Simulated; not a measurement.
Program: an electronic-structure code. Geometries: PBE0-D4/def2-TZVP. ΔE: electronic, gas phase. CCSD(T)/CBS is the MP2 limit (def2-TZVPP, def2-QZVPP) plus CCSD(T) − MP2 in def2-TZVPP, frozen cores. DFT in def2-TZVPP. B3LYP here is the variant with VWN-RPA as its local correlation; programs differ in this. Scalar relativity is left out up to krypton. One conformer a species, not always the lowest.

Consider the cleavage of the Si–Zn bond: `N[CH2][Zn][SiH3]` + `NC(O)(F)F` → `OC(F)(F)N[SiH3]` + `N[CH2][ZnH]`.

Problem. Is it downhill or uphill in electronic energy at CCSD(T)/CBS, and by how much? (Best estimate.)

Solution. Computed: Downhill: ΔE = -6.8 kcal/mol.

Problem. What do these levels give: r2SCAN-D4, ωB97M-V, B3LYP, MP2/def2-TZVPP, MP2/def2-QZVPP, MP2/CBS(def2)? (Estimate.)

Solution. The program gave: r2SCAN-D4 -5.2, ωB97M-V -7.8, B3LYP -5.3, MP2/def2-TZVPP -9.2, MP2/def2-QZVPP -9.0, MP2/CBS(def2) -8.6 kcal/mol.

Largest T1 diagnostic among the species: 0.014.

From PBE to PBE0 (25 % exact exchange), in def2-TZVPP and without D4, ΔE moves by −2.0 kcal/mol. The D4 term adds −1.4 kcal/mol with B3LYP and −0.7 kcal/mol with PBE0; it sums over pairs of atoms, weighted by their polarisabilities, and B3LYP, whose exchange is more repulsive, gets the larger term.

Wall times of runs on species here (8 to 11 atoms): PBE0-D4/def2-TZVPP single point (4 runs), 1.9 to 4.3 s each; CCSD(T)/def2-TZVPP single point (2 runs), 2 to 2.2 min each. They ran on 2 to 4 threads of various Arm Neoverse and Intel Xeon processors. The hosts were shared with other jobs. The program was a development build.
